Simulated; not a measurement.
Two members of one family ((TlCl)n off), computed with an electronic-structure code in the gas phase; def2 core potentials for Tl, no spin–orbit coupling. HOMO and LUMO are taken over both spins. The structures are stationary points that may keep the symmetry of their start.

First: Tl3Cl3⁺ (doublet, charge 1, PBE-D4/def2-SVP geometry).

```xyz
6

Tl   -0.113    2.216   -2.140
Tl    0.392   -2.080   -0.848
Tl   -0.262    0.639    1.691
Cl   -1.777    0.319   -0.567
Cl    0.075   -1.919    2.087
Cl    1.685    0.825   -0.224
```

```csv
level,HOMO (eV),LUMO (eV),gap (eV)
PBE-D4/def2-SVP,-10.42,-9.93,0.49
PBE-D4/def2-TZVP,-10.48,-9.98,0.50
r2SCAN-D4/def2-TZVP,-10.88,-9.99,0.89
PBE0-D4/def2-SVP,-11.51,-9.34,2.17
PBE0-D4/def2-TZVP,-11.57,-9.37,2.19
```

Second: Tl4Cl3⁺ (singlet, charge 1, PBE-D4/def2-SVP geometry).

```
atom   x (Å)   y (Å)   z (Å)
 Tl1  -1.933   0.830  -0.796
 Tl2   1.139   2.057   2.018
 Tl3   1.900  -0.389  -2.424
 Tl4  -0.644  -2.697   1.387
 Cl5  -0.407  -1.756  -1.339
 Cl6   0.942   1.849  -0.861
 Cl7  -0.997   0.106   2.014
```

Question: Estimate the same table for the second.

Answer: 
```csv
level,HOMO (eV),LUMO (eV),gap (eV)
PBE-D4/def2-SVP,-9.88,-5.72,4.16
PBE-D4/def2-TZVP,-9.97,-5.76,4.21
r2SCAN-D4/def2-TZVP,-10.27,-5.53,4.75
PBE0-D4/def2-SVP,-10.92,-5.04,5.89
PBE0-D4/def2-TZVP,-11.02,-5.08,5.94
```

Timing: 12 timed runs behind this (inputs of 6 to 7 atoms) needed 2.1 to 41 s of wall time each (median 10 s), on 4 threads of Arm Neoverse V2 or Intel Xeon at 2.7 GHz. Of these: PBE-D4/def2-SVP single point (2 runs), 2.1 to 3.7 s each; PBE-D4/def2-SVP relaxation (2 runs), 23 to 41 s each. The times give a sense of scale, and aren't a controlled comparison. The hosts were shared, and the program was a development build.
